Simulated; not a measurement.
Ideal-gas functions of ClHIn, SMILES `[Cl][InH]` radical at 298.15 K and 1 bar, from a frequency run at PBE0-D4/def2-TZVP.

Molar mass 151.28 g/mol, point group Cs (symmetry number 1), electronic degeneracy 2, moments of inertia 2.544, 153.263, 155.808 u Å². Harmonic wavenumbers (cm⁻¹, unscaled): 335, 411, 1549.

Use S(trans) = R[1.5 ln M + 2.5 ln T − 1.1517]; rotational temperatures θ = 24.2544 K / I; S(rot) = R[ln(√π/σ · √(T³/θAθBθC)) + 1.5]; for each mode x = 1.438777 ν̃/T, S = R[x/(eˣ − 1) − ln(1 − e⁻ˣ)] and H = RT x/(eˣ − 1); 1 cm⁻¹ = 0.0119627 kJ/mol; R = 8.31446 J/(mol·K).

Problem. By hand: the entropy, in J/(mol·K).

Solution. Translation 171.5. Rotation: θ = 9.534, 0.1583, 0.1557 K, giving 94.3. Vibration, mode by mode: 5.17, 3.86, 0.04, in all 9.1. Electronic 5.8. Sum 280.7 J/(mol·K).

Problem. By hand: H − E and G − E in kJ/mol, counted from the electronic energy.

Solution. Zero-point energy ½ × 2295 × 0.0119627 = 13.7; thermal vibration 1.8; translation, rotation and pV give 4 RT = 9.9. H − E = 25.4 kJ/mol, and G − E = 25.4 − 298.15 × 280.7/1000 = -58.3 kJ/mol.

Vibration gives 3 % of the entropy.

Wall-clock times of runs on this molecule (3 atoms): PBE0-D4/def2-TZVP relaxation, 7.5 s; PBE0-D4/def2-TZVP vibrational analysis, 14 s. They ran on 2 threads (processor not recorded). The program was a development build.
